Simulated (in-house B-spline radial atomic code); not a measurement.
A run on C+ (an excited or competing configuration) that did not converge. Method: scalar-relativistic (X2C) SCAN, spin-polarised, spherical fractional occupations, Fermi nucleus of rms radius 2.4702 fm; computed with an all-electron radial atomic-structure program (B-spline basis).

Command:
```bash
python run_scf.py task.json out
```
Settings (nuclear radius in fm, mass in u):
```
Z                6
configuration    [He] 2s1 2p1 3s1
hamiltonian      x2c
method           scan,scan
spin_polarised   True
nucleus          fermi
rms_radius       2.4702
atomic_mass      12.0
speed_of_light   137.035999084
```

First and last ten iterations of the last attempt (damped for 15 steps, keeping 80 % of the old Fock matrix, then DIIS):
```
 iter        energy (Eh)    residual
    1         -36.668512    1.28e-02
    2         -36.669425    6.12e-04
    3         -36.669426    5.03e-04
    4         -36.669427    4.14e-04
    5         -36.669428    3.41e-04
    6         -36.669428    2.80e-04
    7         -36.669428    2.30e-04
    8         -36.669428    1.90e-04
    9         -36.669428    1.56e-04
   10         -36.669428    1.28e-04
  111       23238.541702    2.26e+02
  112       23238.815182    2.26e+02
  113       23220.867865    2.26e+02
  114       23220.854311    2.26e+02
  115       17928.565037    2.00e+02
  116         -14.827219    5.10e+00
  117         -14.828754    5.10e+00
  118         -15.202830    4.91e+00
  119         -19.887215    4.84e-01
  120         -15.346601    1.04e+00
 not converged after 120 iterations
```

The smallest residual met was 2.1e-05; the threshold is about 1e-07. No energy from this run should be used. Cost of the run: 1.6 s on 1 thread of Arm Neoverse V1, with other jobs on the host.
